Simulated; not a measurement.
Values are calculated unless marked as measured or tabulated.
S III, 14 electrons, occupied as [He] 2s2 2p5 3s2 3p2 4s1 (not the ground configuration).

Level of theory: non-relativistic Kohn-Sham, SCAN, spin-unpolarised, spherical densities, point nucleus; meta-GGA in the generalised Kohn-Sham scheme (a radial shooting solver on a logarithmic mesh with Libxc functionals).

Energy parts (eV):
| part | energy |
|---|---|
| total | -10609.977 |
| kinetic | 10597.857 |
| electron-nucleus | -24630.354 |
| Hartree | 4060.884 |
| exchange-correlation | -638.364 |

Orbitals (lengths in bohr, moments of r in powers of bohr):
orbital  occ.  eigenvalue (eV)      <r^4>   <1/r>    <r^2>
1s          2        -2483.162  0.0004172   15.56  0.01271
2s          2        -271.4932     0.1200   3.138   0.2592
2p          5        -217.4567     0.1069   3.043   0.2254
3s          2         -49.5317      9.249  0.9460    2.432
3p          2         -36.5995      13.81  0.8582    2.885
4s          1         -14.5108      334.8  0.3527    15.40

The highest occupied level is 4s at -14.511 eV. Virial ratio -V/T = 2.00114. The density falls to 0.001 e/bohr^3 at r = 4.48 bohr.

The run behind this took 0.23 s on one thread (processor not recorded).
